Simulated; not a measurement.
Values are calculated unless marked as measured or tabulated.
Correlation energies from several functionals, in hartree. Species: Ar [Ar]; N3+ [He] 2s2; Cd [Kr] 4d10 5s2; Li [He] 2s1; Sn4+ [Kr] 4d10. Level of theory: non-relativistic Kohn-Sham, PBE, spin-polarised, spherical densities, point nucleus (a radial shooting solver on a logarithmic mesh with Libxc functionals). Every spin shell is full or empty, so the densities are truly spherical. Functionals are evaluated on that one density, not self-consistently.

| functional | Ar | N3+ | Cd | Li | Sn4+ |
|---|---|---|---|---|---|
| PW92 | -1.4238 | -0.29214 | -4.5509 | -0.15072 | -4.5805 |
| PZ | -1.4218 | -0.29173 | -4.5491 | -0.15009 | -4.5787 |
| Chachiyo | -1.3980 | -0.28622 | -4.4898 | -0.14757 | -4.5225 |
| PBE | -0.70446 | -0.098790 | -2.5342 | -0.051003 | -2.5474 |
| PBEsol | -0.81722 | -0.12193 | -2.8705 | -0.064390 | -2.8763 |
| LYP | -0.75141 | -0.11995 | -2.4248 | -0.053766 | -2.4023 |
| P86 | -0.80001 | -0.11443 | -2.8749 | -0.052195 | -2.8795 |
| PW91 | -0.76876 | -0.11329 | -2.7373 | -0.057132 | -2.7555 |
| AM05 | -1.2937 | -0.25631 | -4.2352 | -0.13163 | -4.2724 |
| revTPSS | -0.72611 | -0.10539 | -2.5696 | -0.052254 | -2.5757 |
| SCAN | -0.69195 | -0.099984 | -2.5396 | -0.045993 | -2.5180 |
| B95 | -0.81605 | -0.12505 | -3.0775 | -0.054075 | -3.1235 |

Time and hardware: 5 timed runs behind this took 0.13 to 0.32 s of wall time each (median 0.2 s), on one thread (processor not recorded).
